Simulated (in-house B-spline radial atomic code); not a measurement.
Ionising Pa⁸⁺ with different functionals

Computed with a B-spline radial code for spherical atoms: four-component Dirac-Coulomb Hamiltonian, Fermi nucleus of rms radius 5.69952 fm, spin-restricted, spherical fractional occupations for the functionals, and exact exchange of hybrids averaged over the configuration. The ionisation energy is the difference of two self-consistent energies, [Xe] 4f14 5d10 6s2 6p3 → [Xe] 4f14 5d10 6s2 6p2, without Breit or QED terms; ε is the level of the shell that loses the electron (mean over j). The electron is taken from both j subshells in proportion to 2j + 1, so the result is a j average, not the step between ground levels.

| method | rung | ΔSCF (eV) | -ε(6p) (eV) |
| --- | --- | --- | --- |
| PBE0 | global hybrid | 117.21 | 112.12 |
| CAM-B3LYP | range-separated hybrid | ? | ? |
| wB97X | range-separated hybrid | 117.04 | 114.57 |
| LC-wPBE | range-separated hybrid | ? | ? |

What does LC-wPBE give?

ΔSCF 117.27 eV, and -ε(6p) = 115.14 eV.

What does CAM-B3LYP give?

ΔSCF 117.36 eV, and -ε(6p) = 113.73 eV.

Among the functionals, which spreads more, the ΔSCF values or the orbital energies?

The orbital energies: ΔSCF values span about 0.32 eV and the orbital energies 3.02 eV; here energy differences depend much less on the functional than eigenvalues do.

How do they compare with the NIST value?

NIST lists 111 eV ± 2.2 (tabulated theory, ground level to ground level). Errors run from +6.04 to +6.36 eV. The correlated functionals all miss on the same side by more than they spread, so the cause is common to them (Breit-QED terms, spin polarisation, the choice among j levels, multiplet and fine-structure energies, or a listed next ion that isn't the cheapest removal here) and closeness doesn't rank the functionals.

Cost: 4 timed runs behind this took 4.4 to 16 s of wall time each, on one thread (processor not recorded).
